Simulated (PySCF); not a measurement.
Species: C9H16.
Atom-mapped SMILES: `[CH2:1]1[CH2:2][C@H:3]2[CH2:4][CH2:5][CH2:6][C@@H:7]([CH2:8]1)[CH2:9]2`

Geometry (PBE0-D3(BJ)/def2-SVP, Å), atoms numbered from 1 in this order:
```
atom  x, y, z in Å
C1     1.5532    0.1991   -0.8961
C2     1.2194    1.3013    0.1053
C3    -0.1617    1.1060    0.7427
C4    -1.3094    1.2350   -0.2938
C5    -2.0901   -0.0639   -0.4851
C6    -1.1749   -1.2675   -0.7011
C7    -0.0300   -1.3528    0.3429
C8     1.3529   -1.1918   -0.3003
C9    -0.2003   -0.2703    1.4122
H10    2.5879    0.3132   -1.2578
H11    0.9147    0.3109   -1.7897
H12    1.2758    2.2894   -0.3823
H13    1.9793    1.3066    0.9072
H14   -0.2903    1.8813    1.5151
H15   -0.8954    1.5537   -1.2660
H16   -2.0034    2.0355    0.0070
H17   -2.7200   -0.2423    0.4023
H18   -2.7903    0.0358   -1.3302
H19   -0.7461   -1.2170   -1.7167
H20   -1.7760   -2.1901   -0.6809
H21   -0.0641   -2.3414    0.8287
H22    2.1226   -1.3710    0.4718
H23    1.5035   -1.9638   -1.0739
H24    0.6112   -0.3473    2.1554
H25   -1.1413   -0.4112    1.9669
```

NICS is the negative of the GIAO shielding at a point without a nucleus: at the ring centre (0) and 1 Å above and below it (1); zz is the component along the ring normal. Level: GIAO PBE0/pcSseg-1 (PySCF, non-relativistic, gas phase) on the PBE0-D3(BJ)/def2-SVP geometry, one conformer.

Rings: 1. C1–C2–C3–C9–C7–C8; 2. C3–C4–C5–C6–C7–C9.

| set | NICS(0) | NICS(1), two faces | NICS(1)zz, two faces |
| --- | --- | --- | --- |
| P | -3.4 | -3.9 / -3.1 | -0.6 / -3.1 |
| Q | -2.7 | -3.1 / -2.4 | 1.9 / 1.6 |

Which set (ppm) belongs to which ring?

P = 2, Q = 1.
- 1 (6-membered carbocycle; formal bonds all single): mean NICS(1)zz 1.8 ppm, near zero. C1, C2, C3, C7, C8, C9 have four or more neighbours, so the value isn't read as a sign of a π ring current.
- 2 (6-membered carbocycle; formal bonds all single): mean NICS(1)zz -1.9 ppm, near zero. C3, C4, C5, C6, C7, C9 have four or more neighbours, and the NICS criterion for π rings isn't applied.

How do the rings differ in shape?

```
ring                          bond lengths (Å)  rms pucker (Å)  HOMA  nearest outside atom to a NICS(1) probe (Å)
   1  1.526, 1.534, 1.531, 1.531, 1.534, 1.526            0.24     –                                hydrogen 1.41
   2  1.552, 1.527, 1.527, 1.552, 1.531, 1.531            0.31     –                                hydrogen 1.16
```

Time and hardware: the PBE0/pcSseg-1 NMR shielding run behind this (25 atoms in its input) took 51 s (wall time) on one thread (processor not recorded).
